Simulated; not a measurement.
Db I, 105 electrons, occupied as [Rn] 5f14 6d3 7s0.5 7p1.5 (fractional occupations, a model configuration).

All-electron calculation, scalar-relativistic Kohn-Sham, PBEsol, spin-polarised, spherical densities, point nucleus; open shells are filled with parallel spins first (spin-orbit coupling, left out, can overturn this in heavy ions). Program: a radial shooting solver on a logarithmic mesh with Libxc functionals.

Energy parts (hartree):
| part | energy |
|---|---|
| total | -39510.4087 |
| kinetic | 50209.2168 |
| electron-nucleus | -103469.8152 |
| Hartree | 14345.6079 |
| exchange-correlation | -595.4183 |

Orbitals (lengths in bohr, moments of r in powers of bohr; r(90%) holds 90 % of the orbital's charge):
orbital,occ.,eigenvalue (hartree),<r^4>,<1/r>,r(90%),<r>
1s up,1,-5965.453,9.188e-08,161.9,0.0208,0.01100
1s down,1,-5965.453,9.187e-08,161.9,0.0208,0.01100
2s up,1,-1177.431,0.00001170,38.14,0.0728,0.04619
2s down,1,-1177.429,0.00001170,38.14,0.0728,0.04619
2p up,3,-918.6574,0.00001276,28.72,0.0743,0.04521
2p down,3,-918.6555,0.00001276,28.72,0.0743,0.04521
3s up,1,-309.4265,0.0004138,13.76,0.177,0.1199
3s down,1,-309.4259,0.0004138,13.76,0.177,0.1199
3p up,3,-239.7605,0.0005660,11.19,0.192,0.1279
3p down,3,-239.7598,0.0005660,11.19,0.192,0.1279
3d up,5,-192.3646,0.0004480,10.19,0.181,0.1173
3d down,5,-192.3634,0.0004480,10.19,0.181,0.1173
4s up,1,-84.90220,0.007878,6.023,0.367,0.2567
4s down,1,-84.90056,0.007878,6.023,0.367,0.2567
4p up,3,-62.33657,0.01206,5.037,0.409,0.2836
4p down,3,-62.33499,0.01206,5.037,0.409,0.2836
4d up,5,-44.27738,0.01471,4.530,0.431,0.2928
4d down,5,-44.27553,0.01471,4.530,0.431,0.2928
4f up,7,-26.61200,0.01415,4.186,0.428,0.2806
4f down,7,-26.61033,0.01414,4.186,0.428,0.2806
5s up,1,-20.43222,0.1215,2.818,0.724,0.5141
5s down,1,-20.42858,0.1215,2.818,0.724,0.5142
5p up,3,-13.08630,0.2153,2.347,0.836,0.5894
5p down,3,-13.08323,0.2153,2.346,0.836,0.5894
5d up,5,-6.73909,0.3980,1.983,0.977,0.6748
5d down,5,-6.73580,0.3970,1.983,0.977,0.6746
5f up,7,-0.95139,1.861,1.461,1.41,0.9030
5f down,7,-0.93903,1.746,1.469,1.39,0.8954
6s up,1,-3.19954,2.705,1.210,1.57,1.109
6s down,1,-3.17768,2.644,1.216,1.56,1.104
6p up,3,-1.46337,7.719,0.9149,2.05,1.418
6p down,3,-1.41650,7.334,0.9261,2.02,1.402
6d up,3,-0.21154,87.47,0.5380,3.75,2.393
6d down,0,-0.12379,73.69,0.5566,3.59,2.311
7s up,0.5,-0.32884,152.0,0.4223,4.33,2.975
7s down,0,-0.22962,139.6,0.4281,4.23,2.927
7p up,1.5,-0.10034,868.9,0.2770,6.68,4.488

The highest occupied level is 7p up at -2.730 eV. The configuration is held as typed, so some empty levels lie below it. Summed over all electrons, <r^2> = 101.0 bohr^2, which gives a Langevin (diamagnetic) susceptibility term of -80 x 10^-6 cm^3/mol.

Cost: the calculation behind this took 0.56 s of wall time on one thread (processor not recorded).
